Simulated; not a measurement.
Computed with an electronic-structure code on PBE0-D4/def2-TZVP structures; ΔE is electronic, products minus reactants. CCSD(T)/CBS adds triple-zeta CCSD(T) − MP2 to the extrapolated MP2 energy (def2 sets, frozen cores). This one scheme is used for every species. DFT in def2-TZVPP. B3LYP here is the variant with VWN-RPA as its local correlation; programs differ in this. HSE06 is defined as in plane-wave codes. One conformer a species, not always the lowest.

Reaction (ligand exchange at a B–F bond): `CBF` + `CCO` → `CBOCC` + H–F

```csv
level,ΔE (kJ/mol),difference from CCSD(T)/CBS
r2SCAN-D4,1.8,8.0
B97M-V,3.9,10.1
PBE0-D4,-2.0,4.2
r2SCAN0-D4,0.9,7.1
B2PLYP,1.9,8.1
revPBE,6.1,12.3
B3LYP,6.6,12.8
r2SCANh,3.1,9.3
r2SCAN0,2.8,9.0
HSE06,2.0,8.2
CAM-B3LYP,5.5,11.7
RPA@PBE/def2-TZVPP,-2.7,3.5
HF/def2-SVP,15.9,22.1
MP2/def2-SVP,-0.9,5.3
HF/def2-TZVPP,14.4,20.6
MP2/CBS(def2),-9.2,-3.0
CCSD(T)/CBS,-6.2,0
```

Largest T1 diagnostic among the species: 0.012.

The D4 term adds −7.0 kJ/mol with B3LYP and −4.1 kJ/mol with PBE0; it sums over pairs of atoms, weighted by their polarisabilities, and B3LYP, whose exchange is more repulsive, gets the larger term. In def2-TZVPP, CCSD(T) changes the Hartree–Fock value by −18.4 kJ/mol (the triples alone add −2.7 kJ/mol) and MP2 changes it by −21.4 kJ/mol. At CCSD(T), def2-SVP lies +6.6 kJ/mol from the extrapolated value and def2-TZVPP +2.2 kJ/mol.

CCSD(T)/CBS has its own doubt, a few kJ/mol and more with outer-core shells, so smaller differences from it don't rank the levels.

Wall-clock times of runs on species here (2 to 14 atoms): CCSD(T)/def2-SVP single point (4 runs), 0.15 to 13 s each; r2SCAN0-D4/def2-TZVPP single point (4 runs), 0.45 to 7.5 s each; PBE0-D4/def2-TZVP relaxation (4 runs), 0.76 to 38 s each; PBE0-D4/def2-TZVP vibrational analysis (4 runs), 1.2 s to 5 min each. They ran on 2 to 4 threads of AMD EPYC 7R13 (where recorded). Some hosts were shared with other jobs. The program was a development build.
